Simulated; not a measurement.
The numbers below are computed, except where a source is named.
Spin polarisation of the 6p3 shell in the astatine ion At2+. Start: [Hg] 6p(up 1.5, down 1.5); electrons of 6p are moved from spin down to spin up, other shells keep equal spins. Level of theory: non-relativistic Kohn-Sham, BLYP, spin-polarised, spherical densities, point nucleus (a radial shooting solver on a logarithmic mesh with Libxc functionals).

moment (Bohr magnetons)  E - E(0) (eV)  e(6p up) (eV)  e(6p down) (eV)  6s down minus up (eV)  5d down minus up (eV)  5p down minus up (eV)
0                                0.000        -22.688          -22.688                  0.000                  0.000                  0.000
0.75                            -0.091        -22.917          -22.433                  0.474                  0.088                  0.052
1.5                             -0.362        -23.113          -22.160                  0.935                  0.175                  0.104
2.25                            -0.803        -23.275          -21.881                  1.373                  0.261                  0.156
3                               -1.403        -23.406          -21.605                  1.783                  0.346                  0.208

At moment 3 the spin-polarisation energy is -1.403 eV and the 6p exchange splitting 1.801 eV, that is 0.600 eV per Bohr magneton; E = -I m^2/4 would give I = 0.623 eV.

Timing: 5 timed runs behind this needed 0.26 to 0.27 s of wall time each (median 0.27 s), on one thread (processor not recorded).
